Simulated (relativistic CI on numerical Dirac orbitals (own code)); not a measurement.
# Cn¹⁰⁵⁺: computed level list

Calculated at this level of theory: Dirac-Coulomb-Breit CI, KLI orbitals optimised for each configuration, model QED, unscaled Slater integrals (own radial code, finite nucleus).

Configuration list (outside the closed core 1s2): 2s2 2p3, 2s 2p4, 2p5, 2s2 2p2 3s, 2s2 2p2 3p, 2s2 2p2 3d, 2p4 3s, 2s 2p3 3s, 2p4 3p, 2p4 3d, 2s2 2p2 4s, 2s 2p3 3p, 2s2 2p2 4p, 2s2 2p 3s2, 2s2 2p2 4d, 2s2 2p2 4f, 2s 2p3 3d, 2s2 2p 3s 3p, 2s2 2p 3s 3d, 2s2 2p2 5s, 2s2 2p 3p2, 2s2 2p2 5p, 2s2 2p2 5d, 2s2 2p2 5f, 2s2 2p2 5g, 2s2 2p 3p 3d, 2s2 2p 3d2, 2s 2p2 3s2, 2s 2p3 4s, 2s 2p3 4p, 2s 2p2 3s 3p, 2s 2p3 4d, 2s 2p3 4f, 2s 2p2 3s 3d, 2s 2p2 3p2, 2s 2p2 3p 3d. Levels of other configurations are missing.

The lowest level is 2s2 2p3 2P°_3/2, with 50 % of that term; Hund's rules for 2s2 2p3 give 4S° with J = 3/2, of which the calculation keeps J, while another term leads.

```
No.  Configuration  Term    J   E (eV)    %  Lifetime (s)     jj configuration (%)
  1        2s2 2p3   2P°  3/2      0.0   50                            2p3/2 (100)
  2        2s2 2p3   4S°  3/2  11140.6   56      9.50e-14      2p1/2 2p3/2^2 (100)
  3        2s2 2p3   2D°  5/2  11151.8  100      4.63e-13      2p1/2 2p3/2^2 (100)
  4        2s2 2p3   2P°  1/2  11267.4  100      1.77e-13      2p1/2 2p3/2^2 (100)
  5     2s 2p4(3P)    4P  5/2  11771.4   67      3.33e-15         2s 2p3/2^2 (100)
  6     2s 2p4(1S)    2S  1/2  11975.5   66      1.03e-15         2s 2p3/2^2 (100)
  7     2s 2p4(3P)    2P  3/2  11979.4   55      5.26e-16         2s 2p3/2^2 (100)
  8     2p2(3P) 3s    4P  1/2  18980.1   45      4.52e-16         2p1/2^2 3s (100)
  9     2p2(1S) 3p   2P°  1/2  19171.3   48      3.07e-14      2p1/2^2 3p1/2 (100)
 10     2p2(1S) 3p   2P°  3/2  22467.3   37      5.86e-15      2p1/2^2 3p3/2 (100)
 11        2s2 2p3   2P°  3/2  22489.3   50      3.19e-14             2p3/2^3 (99)
 12     2p2(1S) 3d    2D  3/2  22605.0   44      6.61e-16      2p1/2^2 3d3/2 (100)
 13     2s 2p4(3P)    4P  3/2  23002.2   88      1.05e-15   2s 2p1/2 2p3/2^3 (100)
 14     2s 2p4(1D)    2D  5/2  23036.6   67      1.06e-15   2s 2p1/2 2p3/2^3 (100)
 15     2s 2p4(1D)    2D  3/2  23189.7   58      4.46e-16   2s 2p1/2 2p3/2^3 (100)
 16     2s 2p4(3P)    2P  1/2  23193.4   66      4.42e-16   2s 2p1/2 2p3/2^3 (100)
 17     2p2(1S) 3d    2D  5/2  23263.1   38      1.21e-16      2p1/2^2 3d5/2 (100)
 18            2p5   2P°  3/2  23893.9   99      3.56e-16             2p3/2^3 (99)
 19     2p2(3P) 4s    4P  1/2  29040.9   45      6.64e-16         2p1/2^2 4s (100)
 20     2p2(1S) 4p   2P°  1/2  29116.9   48      1.11e-15      2p1/2^2 4p1/2 (100)
 21     2p2(3P) 3s    4P  3/2  30175.0   88      7.80e-16     2p1/2 2p3/2 3s (100)
 22     2p2(1D) 3s    2D  5/2  30183.9   66      6.87e-16     2p1/2 2p3/2 3s (100)
 23     2p2(3P) 3s    2P  1/2  30193.1   67      3.41e-16     2p1/2 2p3/2 3s (100)
 24     2p2(1D) 3s    2D  3/2  30200.9   64      3.58e-16     2p1/2 2p3/2 3s (100)
 25     2p2(3P) 3p   4P°  1/2  30354.4   50      3.48e-14  2p1/2 2p3/2 3p1/2 (100)
 26     2p2(3P) 3p   4D°  3/2  30356.1   52      3.32e-14  2p1/2 2p3/2 3p1/2 (100)
 27     2p2(1D) 3p   2F°  5/2  30359.8   51      3.46e-14  2p1/2 2p3/2 3p1/2 (100)
 28     2p2(1S) 4p   2P°  3/2  30447.8   25      5.32e-15       2p1/2^2 4p3/2 (68)
 29     2p2(3P) 3p   2P°  3/2  30500.5   29      7.78e-15   2p1/2 2p3/2 3p1/2 (66)
 30     2p2(1S) 4d    2D  3/2  30519.3   44      8.57e-16      2p1/2^2 4d3/2 (100)
```

Energies count from the lowest computed level; ° marks odd parity; lifetimes are radiative, by E1, M1, E2, M2 decay to levels of this space only. Percentages are summed over parent terms; the parents shown are those of the largest component, closed shells are left out there. Filled j subshells are mostly left out of the jj labels.

The mean weight of the leading LS term, summed over parents, in these 30 levels is 59 %, and that of the leading jj configuration (from the same eigenvectors) 98 %, so jj coupling describes them better and the LS labels are nominal.

At this charge energies of transitions that change n are usually good to better than 1 %, and those within a shell (Δn = 0) to a few per cent.

LS names give the leading component of a level, which can be under half, so a name can repeat, a term be missing and a line seem to break the LS rules.

Time and hardware: the calculation behind this took 3.6 s of wall time on one thread (processor not recorded).
